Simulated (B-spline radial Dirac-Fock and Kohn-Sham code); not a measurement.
Elastic scattering of 100 eV electrons by neutral darmstadtium

Level of theory: relativistic (Dirac) partial waves in the static field of the Dirac-Fock atom with Furness-McCarthy exchange, without polarisation or absorption potentials; a radial atomic solver. Below a few hundred eV the neglected polarisation potential matters, most of all at small angles.

Input of the calculation (task.json; shells as n, l, electrons):

```json
{"items": [{
  "Z": 110,
  "q": 0,
  "cfg": [[1, 0, 2], [2, 0, 2], [2, 1, 6], [3, 0, 2], [3, 1, 6], [3, 2, 10], [4, 0, 2], [4, 1, 6], [4, 2, 10], [4, 3, 14], [5, 0, 2], [5, 1, 6], [5, 2, 10], [5, 3, 14], [6, 0, 2], [6, 1, 6], [6, 2, 9], [7, 0, 1]],
  "A": 282,
  "rrms": 6.0522,
  "do": "elastic",
  "energies": [[100.0, 0]],
  "theta": [5, 10, 15, 20, 25, 30, 35, 40, 45, 50, 55, 60, 65, 70, 75, 80, 85, 90, 95, 100, 105, 110, 115, 120, 125, 130, 135, 140, 145, 150, 155, 160, 165, 170, 175]
}]}
```

Run with: `python xray2_run.py task.json out`

```tsv
θ (°)	dσ/dΩ (Å²/sr)	Sherman function
5	28.0	0.008
10	22.3	0.018
15	15.4	0.032
20	9.29	0.055
25	4.81	0.091
30	2.05	0.154
35	0.679	0.256
40	0.209	0.180
45	0.200	-0.360
50	0.321	-0.446
55	0.385	-0.449
60	0.340	-0.488
65	0.223	-0.590
70	0.105	-0.778
75	0.0393	-0.748
80	0.0351	0.452
85	0.0658	0.710
90	0.0918	0.650
95	0.0882	0.625
100	0.0590	0.626
105	0.0322	0.334
110	0.0401	-0.417
115	0.0966	-0.410
120	0.185	-0.291
125	0.264	-0.218
130	0.289	-0.179
135	0.238	-0.165
140	0.132	-0.179
145	0.0287	-0.290
150	0.00797	0.461
155	0.132	0.084
160	0.417	0.034
165	0.815	0.016
170	1.23	0.008
175	1.54	0.003
```

The total elastic cross section is 11.4 Å², the first transport cross section 2.71 Å² and the second, weighted with (3/2) sin²θ, 2.92 Å². The mean deflection is ⟨1 − cos θ⟩ = 0.238, and 9.6 % of the collisions scatter beyond 90°.

On this grid of angles the cross section has minima near 45°, 80°, 105°, 150°, from interference among the few low partial waves with large phase shifts.
